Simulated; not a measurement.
Gas-phase electronic energies from the program, PBE0-D4/def2-TZVP geometries. CCSD(T)/CBS is the MP2 limit (def2-TZVPP, def2-QZVPP) plus CCSD(T) − MP2 in def2-TZVPP, frozen cores. Functionals use def2-TZVPP. Each species was taken in one conformer, which may not be the lowest.

`CNB(N)O` + `CC1C=N1` → `CC1(C)C=N1` + `NB(N)O`  (formal exchange of groups at a C–N bond)

(1) Is it downhill or uphill in electronic energy at CCSD(T)/CBS, and by how much? (An estimate is asked.)

(2) What do these levels give: ωB97X-V, PBE, r2SCAN, SCS-MP2/def2-TZVPP, MP2/def2-QZVPP, MP2/CBS(def2)? (Best estimate.)

Largest T1 diagnostic among the species: 0.011.

Results:

(1) The program gave: Downhill: ΔE = -52.3 kJ/mol.

(2) The program gave: ωB97X-V -48.0, PBE -46.1, r2SCAN -51.0, SCS-MP2/def2-TZVPP -51.4, MP2/def2-QZVPP -56.7, MP2/CBS(def2) -57.5 kJ/mol.

In def2-TZVPP, CCSD(T) changes the Hartree–Fock value by −5.3 kJ/mol (the triples alone add −0.9 kJ/mol) and MP2 changes it by −10.5 kJ/mol.

Wall times of runs on species here: PBE0-D4/def2-TZVP vibrational analysis (2 runs), 97 s to 1.8 min each. They ran on 2 threads of Arm Neoverse V1 (where recorded). Some shared hosts; development build.
